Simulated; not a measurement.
Fm+, 99 electrons, occupied as [Xe] 4f14 5d10 5f13 6s1 6p6 7s1 (not the ground configuration). Method: non-relativistic Kohn-Sham, r2SCAN, spin-polarised, spherical densities, point nucleus; open shells are filled with parallel spins first (spin-orbit coupling, left out, can overturn this in heavy ions); meta-GGA in the generalised Kohn-Sham scheme; relativity is left out, which matters for an element this heavy; computed with a radial shooting solver on a logarithmic mesh with Libxc functionals. Some entries of the table are withheld. Estimate them.

| orbital | occ. | eigenvalue (hartree) | <1/r> (bohr^-1) | <r^2> (bohr^2) |
|---|---|---|---|---|
| 1s up | 1 | -4393.845 | 99.43 | 0.0003051 |
| 1s down | 1 | -4393.842 | 99.43 | 0.0003051 |
| 2s up | 1 | -776.2500 | 23.68 | 0.004655 |
| 2s down | 1 | -776.2487 | 23.68 | 0.004655 |
| 2p up | 3 | -752.9120 | 23.71 | 0.003411 |
| 2p down | 3 | -752.9105 | 23.71 | 0.003411 |
| 3s up | 1 | -201.3069 | 9.403 | 0.02767 |
| 3s down | 1 | -201.2957 | 9.403 | 0.02767 |
| 3p up | 3 | -189.7029 | 9.364 | 0.02515 |
| 3p down | 3 | -189.6925 | 9.364 | 0.02515 |
| 3d up | 5 | -168.0448 | 9.318 | 0.01889 |
| 3d down | 5 | -168.0371 | 9.318 | 0.01889 |
| 4s up | 1 | -53.12807 | 4.339 | 0.1203 |
| 4s down | 1 | -53.12429 | 4.339 | 0.1203 |
| 4p up | 3 | -47.58187 | 4.262 | 0.1198 |
| 4p down | 3 | -47.57737 | 4.262 | 0.1198 |
| 4d up | 5 | -37.21574 | 4.119 | 0.1166 |
| 4d down | 5 | -37.20975 | 4.119 | 0.1166 |
| 4f up | 7 | -22.77182 | 3.908 | 0.1045 |
| 4f down | 7 | -22.76232 | 3.908 | 0.1045 |
| 5s up | 1 | -11.70171 | 2.049 | 0.4918 |
| 5s down | 1 | -11.66668 | 2.050 | 0.4912 |
| 5p up | 3 | -9.43391 | 1.960 | 0.5297 |
| 5p down | 3 | -9.39772 | 1.961 | 0.5288 |
| 5d up | 5 | -5.41044 | 1.762 | 0.6397 |
| 5d down | 5 | -5.37065 | 1.764 | 0.6373 |
| 6s up | 1 | -1.70606 | 0.8387 | 2.614 |
| 6s down | 0 | -1.63550 | 0.8308 | 2.664 |
| 6p up | 3 | -1.09539 | (1) | (2) |
| 6p down | 3 | -1.03853 | (3) | (4) |
| 5f up | 7 | -0.69432 | (5) | 1.320 |
| 5f down | 6 | -0.64576 | (6) | 1.321 |
| 7s up | 1 | -0.30365 | 0.2903 | 19.59 |
| 6d up | 0 | -0.28411 | 0.4537 | 9.639 |
| 6d down | 0 | -0.24911 | 0.4478 | 9.951 |
| 7p up | 0 | -0.20275 | 0.2459 | 27.32 |

Answer. 
(1) 6p up <1/r> (bohr^-1): 0.7374
(2) 6p up <r^2> (bohr^2): 3.368
(3) 6p down <1/r> (bohr^-1): 0.7266
(4) 6p down <r^2> (bohr^2): 3.447
(5) 5f up <1/r> (bohr^-1): 1.278
(6) 5f down <1/r> (bohr^-1): 1.280

The run behind this took 0.39 s on one thread (processor not recorded).
